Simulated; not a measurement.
Q: All-electron atom: Fm I in [Rn] 5f12 7s2. Calculated with a radial shooting solver on a logarithmic mesh with Libxc functionals: scalar-relativistic Kohn-Sham, PBEsol, spin-polarised, spherical densities, point nucleus; open shells are filled with parallel spins first (spin-orbit coupling, left out, can overturn this in heavy ions). Some entries of the table are withheld. Estimate them.

orbital  occ.  eigenvalue (eV)  r(max) (bohr)
1s down     1        -142948.9       0.006889
1s up       1        -142948.9       0.006889
2s up       1        -27620.41        0.04215
2s down     1        -27620.39        0.04215
2p up       3        -22140.65        0.03708
2p down     3        -22140.64        0.03708
3s up       1        -7152.388         0.1202
3s down     1        -7152.110         0.1202
3p up       3        -5662.201         0.1253
3p down     3        -5661.904         0.1253
3d up       5        -4545.828         0.1029
3d down     5        -4545.590         0.1029
4s up       1        -1906.077         0.2666
4s down     1        -1905.889         0.2666
4p up       3        -1421.816         0.2896
4p down     3        -1421.653         0.2896
4d up       5        -996.6294         0.2920
4d down     5        -996.4475         0.2920
4f up       7        -566.5208         0.2496
4f down     7        -566.2452         0.2496
5s up       1        -437.6582         0.5422
5s down     1        -436.8257         0.5420
5p up       3        -282.4969         0.6084
5p down     3        -281.4511         0.6081
5d up       5        -136.9921         0.6783
5d down     5        -135.7979         0.6778
6s up       1              (1)          1.137
6s down     1              (2)          1.138
6p up       3         -25.2974          1.394
6p down     3         -24.5961          1.399
5f up       7          -5.5213         0.8253
5f down     5          -4.4086         0.8252
7s up       1          -4.1153          3.173
7s down     1          -4.0360          3.206

A: 
(1) 6s up eigenvalue (eV): -60.6447
(2) 6s down eigenvalue (eV): -59.6190

Timing: the calculation behind this took 0.45 s of wall time on one thread (processor not recorded).
